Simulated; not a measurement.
The gradient vanishes at this geometry of TiH3(OH) (point group C3v).

```xyz
6

Ti     0.0793     0.0000    -0.4958
O     -0.1887    -0.0001     1.2302
H     -0.3501     0.0001     2.1823
H      1.7818     0.0000    -0.7198
H     -0.6611     1.4274    -1.0984
H     -0.6611    -1.4274    -1.0984
```
Charge 0, spin multiplicity 1.

Problem. Minimum or saddle, according to PBE/def2-TZVP, restricted?

Solution. Minimum. Modes (cm⁻¹): 93, 94, 427, 429, 550, 607, 607, 845, 1669, 1669, 1700, 3825.
